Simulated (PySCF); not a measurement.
Isomers of C6H6N2S, mass 138.025 u with the commonest isotopes. Theory: PBE0/pcSseg-1 in PySCF (dipole) on a GFN2-xTB geometry, gas phase. One conformer each, none proved a minimum here; rigid rotors.

**Question.** Order these by rotational constant C, largest first.
A. `[CH:1]#[C:2][CH2:3][NH:4][c:5]1[cH:6][cH:7][n:8][s:9]1` with C2–C3–N4–C5 -73°, C3–N4–C5–C6 165°
B. `[NH2:1][C:2](=[S:3])[c:4]1[cH:5][cH:6][cH:7][n:8][cH:9]1` with H–N1–C2–S3 175° and 1°, N1–C2–C4–C5 155°
C. `[CH2:1]=[CH:2]/[CH:3]=[CH:4]\[c:5]1[cH:6][n:7][s:8][n:9]1` with C1–C2–C3–C4 180°, C3–C4–C5–C6 180°
D. `s1cc(N)c2c1cc[nH]2`

**Answer.** D (919.9 MHz), A (874.3 MHz), B (759.2 MHz), C (662.8 MHz).

**Question.** Order these by dipole moment, largest first.
A. `Nc1csc2cc[nH]c12`
B. `[CH2:1]=[CH:2]/[CH:3]=[CH:4]\[c:5]1[cH:6][n:7][s:8][n:9]1` with C1–C2–C3–C4 180°, C3–C4–C5–C6 180°
C. `[NH2:1][C:2](=[S:3])[c:4]1[cH:5][cH:6][cH:7][n:8][cH:9]1` with H–N1–C2–S3 175° and 1°, N1–C2–C4–C5 155°
D. `[NH2:1][C:2](=[S:3])[c:4]1[cH:5][cH:6][n:7][cH:8][cH:9]1` with H–N1–C2–S3 -3° and -172°, N1–C2–C4–C5 -154°

**Answer.** D (3.90 D), A (3.61 D), C (2.52 D), B (1.69 D).

**Question.** Order these by rotational constant A, smallest first.
A. `[CH2:1]=[CH:2]/[CH:3]=[CH:4]\[c:5]1[cH:6][n:7][s:8][n:9]1` with C1–C2–C3–C4 180°, C3–C4–C5–C6 180°
B. `Nc1csc2cc[nH]c12`
C. `[CH:1]#[C:2][CH2:3][NH:4][c:5]1[cH:6][cH:7][n:8][s:9]1` with C2–C3–N4–C5 -73°, C3–N4–C5–C6 165°
D. `[NH2:1][C:2](=[S:3])[c:4]1[cH:5][cH:6][cH:7][n:8][cH:9]1` with H–N1–C2–S3 175° and 1°, N1–C2–C4–C5 155°

**Answer.** B (2110 MHz), C (2969 MHz), D (3189 MHz), A (3711 MHz).

```tsv
SMILES	point group	Ia (u·Å²)	Ib (u·Å²)	Ic (u·Å²)	κ	μa (D)	μb (D)	μc (D)
NC(=S)c1cccnc1	C1	158.49	525.41	665.65	-0.83	0.99	1.69	1.58
C=C/C=C\c1cnsn1	Cs	136.20	626.33	762.52	-0.91	1.36	1.00	0.00
NC(=S)c1ccncc1	C1	157.48	531.57	669.17	-0.84	0.21	3.68	1.28
C#CCNc1ccns1	C1	170.21	529.37	578.07	-0.92	2.96	2.62	0.42
Nc1csc2cc[nH]c12	–	239.48	310.50	549.36	0.19	0.33	3.45	1.01
```

Timing: 5 timed runs behind this (PBE0/pcSseg-1 NMR shielding; inputs of 15 atoms) took 26 s to 2 min of wall time each (median 30 s), on one thread of various AMD EPYC, Arm Neoverse and Intel Xeon processors (where recorded). Some hosts were shared with other jobs.
